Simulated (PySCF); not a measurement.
Isomers of C4H10Se, mass 137.995 u with the commonest isotopes. Level of theory: PBE0-D3(BJ)/def2-SVP geometry optimisation, gas phase (PySCF 2.14.0). One conformer each, none proved a minimum here; rigid rotors.

Question: Order these by out-of-plane moment Σ m c² = (Ia + Ib − Ic)/2, smallest first.
A. `CC(C)(C)[SeH]`
B. `[CH3:1][CH2:2][C@@H:3]([CH3:4])[SeH:5]` with C1–C2–C3–C4 175°, C2–C3–Se5–H -171°
C. `[CH3:1][Se:2][CH:3]([CH3:4])[CH3:5]` with C1–Se2–C3–C4 -66°
D. `[CH3:1][CH2:2][CH2:3][Se:4][CH3:5]` with C1–C2–C3–Se4 179°, C2–C3–Se4–C5 70°

Answer: B (10.91 u·Å²), D (14.60 u·Å²), C (17.31 u·Å²), A (55.51 u·Å²).

Question: Order these by rotational constant A, largest first.
A. `[CH3:1][Se:2][CH:3]([CH3:4])[CH3:5]` with C1–Se2–C3–C4 -66°
B. `[CH3:1][CH2:2][CH2:3][Se:4][CH3:5]` with C1–C2–C3–Se4 179°, C2–C3–Se4–C5 70°
C. `[CH3:1][CH2:2][C@@H:3]([CH3:4])[SeH:5]` with C1–C2–C3–C4 175°, C2–C3–Se5–H -171°
D. `CC(C)(C)[SeH]`

Answer: B (6933 MHz), A (4862 MHz), D (4476 MHz), C (3748 MHz).

Question: Order these by radius of gyration √(Σ m r²/M), smallest first.
A. `[CH3:1][CH2:2][CH2:3][Se:4][CH3:5]` with C1–C2–C3–Se4 179°, C2–C3–Se4–C5 70°
B. `CC(C)(C)[SeH]`
C. `[CH3:1][CH2:2][C@@H:3]([CH3:4])[SeH:5]` with C1–C2–C3–C4 175°, C2–C3–Se5–H -171°

Answer: B (1.500 Å), C (1.587 Å), A (1.718 Å).

```json
{"SMILES": "CCC[Se]C", "point group": "C1", "Ia (u·Å²)": "72.90", "Ib (u·Å²)": "349.19", "Ic (u·Å²)": "392.89", "κ": "-0.94", "μa (D)": "1.05", "μb (D)": "1.07", "μc (D)": "0.37"}
{"SMILES": "CC[C@@H](C)[SeH]", "point group": "C1", "Ia (u·Å²)": "134.83", "Ib (u·Å²)": "223.83", "Ic (u·Å²)": "336.84", "κ": "-0.33", "μa (D)": "1.06", "μb (D)": "1.06", "μc (D)": "0.48"}
{"SMILES": "CC(C)(C)[SeH]", "point group": "Cs", "Ia (u·Å²)": "112.90", "Ib (u·Å²)": "253.17", "Ic (u·Å²)": "255.05", "κ": "-0.99", "μa (D)": "1.51", "μb (D)": "0.50", "μc (D)": "0.00"}
{"SMILES": "C[Se]C(C)C", "point group": "C1", "Ia (u·Å²)": "103.95", "Ib (u·Å²)": "223.49", "Ic (u·Å²)": "292.82", "κ": "-0.66", "μa (D)": "0.59", "μb (D)": "1.24", "μc (D)": "0.65"}
```

Time and hardware: 4 timed runs behind this (PBE0-D3(BJ)/def2-SVP geometry optimisation; inputs of 15 atoms) took 30 to 93 s of wall time each, on one thread (processor not recorded).
